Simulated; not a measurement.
Program: an electronic-structure code.

The input (input.yaml):

```yaml
accuracy: low
crystal:
  lattice:
    - [6.32, 0.0, 0.0]
    - [0.0, 6.32, 0.0]
    - [0.0, 0.0, 6.32]
  atoms:
    - { symbol: W, position: [0.01378978, -0.03177858, -0.00591586] }
    - { symbol: W, position: [0.52805221, -0.00480535, -0.01829716] }
    - { symbol: W, position: [0.04780181, 0.55136619, 0.01226446] }
    - { symbol: W, position: [-0.01597625, 0.00557008, 0.51686196] }
    - { symbol: W, position: [0.27523986, 0.21900199, 0.25345882] }
    - { symbol: W, position: [0.50223616, 0.52009452, -0.01416635] }
    - { symbol: W, position: [0.50977585, -0.02536241, 0.48447639] }
    - { symbol: W, position: [0.75630725, 0.26124517, 0.27159056] }
    - { symbol: W, position: [-0.01523195, 0.51556195, 0.51732036] }
    - { symbol: W, position: [0.263353, 0.73562485, 0.26685506] }
    - { symbol: W, position: [0.27173052, 0.22398594, 0.7471147] }
    - { symbol: W, position: [0.48754341, 0.49274332, 0.48320087] }
    - { symbol: W, position: [0.75635801, 0.73983438, 0.26852223] }
    - { symbol: W, position: [0.7624797, 0.28553576, 0.74945199] }
    - { symbol: W, position: [0.24994593, 0.75112443, 0.72022506] }
    - { symbol: W, position: [0.72740626, 0.75782951, 0.73745226] }
    - { symbol: "N", position: [-0.06749318, 0.26934359, 0.00296103] }
basis:
  ecutwfc: 420.0
kpoints:
  mp_grid: { grid: [3, 3, 3] }
hamiltonian:
  xc: lda
scf:
  occupations: { method: fermi_dirac, width: 0.15 }
  lower_state_search: "off"
  max_iter: 5
md:
  timestep: 1.5
  n_steps: 25
  ensemble: nve
  temperature: 2100.0
  initial_velocities: maxwell_boltzmann
  seed: 956282
```

Launched with:

```bash
$ dft run input.yaml --threads 4 --pin off --max-ram 10240MiB --backend cpu --events-out ev --progress --plain --runs-dir out
```

Question: What happens when this is run?

Answer: The calculation stopped without meeting its thresholds.

```
[...]
Error: did not converge after 5 iterations: dr2 = 4.98e-6 (threshold 1.70e-8), under the density mixer `msr1`, which `scf.mixing.algorithm: auto` chose by the deck's other keys (type `scf.mixing.algorithm: msr1` to keep it); raise `scf.max_iter`, which need not help a stalled SCF, or adjust the mixing (`scf.mixing`) or, under a smearing, its width (`scf.occupations.width`, in either direction: another width is another result); the deck sets no `scf.convergence.dr2_threshold`, so that threshold …
```

Timing: the LDA dynamics run behind this (17 atoms in its input) lasted 7.9 s of wall time on 4 threads of Intel Xeon Platinum 8488C (Sapphire Rapids), with a peak memory of 1.1 GiB. The host was shared, and the program was a development build.
